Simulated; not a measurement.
`C=[CH][Ga]([F])[F]` + `C[SeH]` → `C[Se][Ga]([F])[F]` + ethylene  (ligand exchange at a Ga–C bond)

Isolated molecules relaxed with PBE0-D4/def2-TZVP; ΔE leaves out vibrations. CCSD(T)/CBS is the MP2 limit (def2-TZVPP, def2-QZVPP) plus CCSD(T) − MP2 in def2-TZVPP, frozen cores. This one scheme is used for every species. Functionals use def2-TZVPP. For Ga, Se outer-core shells are correlated without core-valence functions, which leaves a few kJ/mol of doubt a bond. Scalar relativity is left out up to krypton. One conformer a species, not always the lowest.

```
             level  ΔE (eV)
           BLYP-D4    -0.97
            B2PLYP    -0.96
SCS-MP2/def2-QZVPP    -0.94
      HF/CBS(def2)    -0.99
```

**Question.** What does CCSD(T)/CBS give? (Estimate.)

**Answer.** The calculation gave: -0.95 eV. The listed levels differ from it by -0.02, -0.01, 0.01, -0.04 eV.

Largest T1 diagnostic among the species: 0.014.

Leaving LDA and LC-ωPBE aside and taking each functional with its dispersion term where it has one, the values, not all of them listed here, spread over 0.08 eV, from BHLYP-D4 to ωB97X-V. LDA lies +0.04 eV from PBE without D4. In def2-TZVPP, CCSD(T) changes the Hartree–Fock value by +0.06 eV (the triples alone add −0.00 eV) and MP2 changes it by +0.04 eV.

CCSD(T)/CBS has its own doubt, a few kJ/mol and more with outer-core shells, so smaller differences from it don't rank the levels.

Wall-clock times of runs on species here (6 to 8 atoms): BLYP-D4/def2-TZVPP single point (4 runs), 0.5 to 2.8 s each; BHLYP-D4/def2-TZVPP single point (4 runs), 0.7 to 4.5 s each; MP2/def2-QZVPP single point (3 runs), 9.5 to 27 s each; PBE0-D4/def2-TZVP vibrational analysis (4 runs), 12 s to 3 min each. They ran on 2 to 4 threads of various AMD EPYC, Arm Neoverse and Intel Xeon processors (where recorded). Some hosts were shared, and the program was a development build.
